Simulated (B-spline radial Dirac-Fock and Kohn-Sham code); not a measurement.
# The Gd-like isoelectronic sequence (64 electrons), Z = 94 to 103

Method: Dirac-Fock ΔSCF + Breit + QED. Computed with a radial finite-basis atomic code. Binding energies in eV, tabulated ground configurations ([Kr] 4d10 4f14 5s2 5p2 throughout). Correlation and solid-state effects are left out.

```tsv
ion	2p1/2	4p1/2	4f5/2	4f7/2	outermost level	NIST ionisation energy
Pu³⁰⁺	23157.2	2224.6	1267.7	1254.8	972.5 (5p)	1030 ± 50
Am³¹⁺	23892.0	2329.4	1339.5	1325.6	1024.7 (5p)	1090 ± 50
Cm³²⁺	24645.6	2436.9	1412.9	1398.1	1078.1 (5p)	1140 ± 60
Bk³³⁺	?	?	?	?	?	?
Cf³⁴⁺	26211.1	2660.9	1565.1	1548.2	1189.1 (5p)	1250 ± 60
Es³⁵⁺	27024.3	2777.3	1643.8	1625.8	1246.6 (5p)	1310 ± 70
Fm³⁶⁺	27858.8	2896.8	1724.2	1705.1	1305.4 (5p)	1370 ± 70
Md³⁷⁺	28715.3	3019.5	1806.4	1786.1	1365.6 (5p)	1430 ± 70
No³⁸⁺	29594.6	3145.4	1890.3	1868.7	1427.2 (5p)	1500 ± 70
Lr³⁹⁺	30497.4	3274.6	1976.0	1953.1	1490.2 (5p)	1570 ± 80
```

Q: Fill in the row of Bk³³⁺.

A: 2p1/2 25418.4, 4p1/2 2547.4, 4f5/2 1488.2, 4f7/2 1472.3, outermost 1132.9 (5p), NIST 1200 ± 60 eV.

NIST's values are for the lowest levels; a dash marks a value that is missing or belongs to another shell. Their kind here: theoretical. Where a p, d or f shell is open in either ion the computed value averages over both j values and all terms, while the table refers to the lowest levels; that difference holds spin-orbit splitting (largest in heavy or highly charged ions), term energies where several electrons share open shells, and correlation, and it can reach 10 % or more.
